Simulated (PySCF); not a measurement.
# At⁸³⁺: ionisation energy

At⁸³⁺ 1s2 (1S) → At⁸⁴⁺ 1s1 (2S), as a difference of total energies. Computed with PySCF 2.14 in an even-tempered Gaussian basis (16 s from 290 bohr⁻², ratio 2.2; 7 p from 430 bohr⁻², ratio 2.4; 4 d from 1300 bohr⁻², ratio 2.4; 3 f from 1900 bohr⁻², ratio 2.4; 3 g from 2900 bohr⁻², ratio 2.4), with the spin-free X2C one-electron Hamiltonian (Gaussian nucleus). Correlated levels: nothing frozen; virtual orbitals above 40 to 60 times the deepest correlated orbital energy dropped. The calculations carry no spin-orbit coupling.

```json
{"method": "UHF", "ionisation energy (eV)": "108241.2"}
{"method": "LDA", "ionisation energy (eV)": "108133.4"}
{"method": "PBE", "ionisation energy (eV)": "108257.9"}
{"method": "PBE0", "ionisation energy (eV)": "108254.0"}
{"method": "r2SCAN", "ionisation energy (eV)": "108259.3"}
{"method": "BP86", "ionisation energy (eV)": "108274.3"}
{"method": "PW91", "ionisation energy (eV)": "108261.4"}
{"method": "MP2 (all electrons)", "ionisation energy (eV)": "108243.6"}
{"method": "SCS-MP2 (all electrons)", "ionisation energy (eV)": "108244.0"}
```

How much does correlation contribute at MP2 (all electrons)?

108243.6 − (108241.2) = 2.4 eV, measured against UHF.

For this ion Breit and QED terms and the two-electron picture change, all absent here, outweigh the differences among the correlated methods.

For comparison: 107930 ± 0.4 eV (theoretical estimate listed by NIST; NIST Atomic Spectra Database, ionization energies).
